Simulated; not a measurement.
Reaction: CdI2 (SMILES [I][Cd][I]) → CdI2+ (parent SMILES [I][Cd][I], doublet) + e-
Each species at its own B3LYP-D3(BJ)/def2-TZVP minimum.

Total energies in hartree. Open shells are spin-unrestricted; no spin-orbit coupling. Correlated methods leave the cores frozen (noble-gas shells, and filled d and f shells in the p block). Past Kr the def2 sets carry scalar-relativistic core potentials. Spin-orbit terms, left out, reach several kcal/mol for Br and I, and more for heavier atoms. The spin of CdI2+ (parent SMILES [I][Cd][I], doublet) was assumed, and its reference is the lowest Hartree-Fock solution found. Another solution, higher in Hartree-Fock, gives a lower CCSD(T)/def2-SVP energy (-760.39876), so the cation's CCSDT(Q) - CCSD(T) step also holds some repair of the reference.

| species | HF/def2-TZVPP | CCSD(T)/def2-TZVPP | HF/def2-QZVPP | CCSD(T)/def2-QZVPP | CCSD(T)/def2-SVP | CCSDT(Q)/def2-SVP |
|---|---|---|---|---|---|---|
| 1: CdI2 (SMILES [I][Cd][I]) | -760.32153 | -761.04516 | -760.32678 | -761.13362 | -760.74678 | -760.74774 |
| 2: CdI2+ (parent SMILES [I][Cd][I], doublet) | -759.99289 | -760.68809 | -759.99890 | -760.77085 | -760.39698 | -760.40259 |

Problem. Work out the adiabatic ionisation energy (electronic) in eV: take Hartree-Fock from def2-QZVPP, extrapolate the CCSD(T) correlation energy as X^-3 (X = 3, 4), and add CCSDT(Q) - CCSD(T) in def2-SVP. 1 hartree = 27.211 eV.

Solution. 
Species 1: correlation (64·(-0.80684) - 27·(-0.72363))/37 = -0.86756; step -0.00096; E1 = -760.32678 + (-0.86756) + (-0.00096) = -761.19530
Species 2: correlation (64·(-0.77195) - 27·(-0.69520))/37 = -0.82796; step -0.00561; E2 = -759.99890 + (-0.82796) + (-0.00561) = -760.83247
-1·E1 +1·E2 = 0.36283 hartree = 9.87 eV.
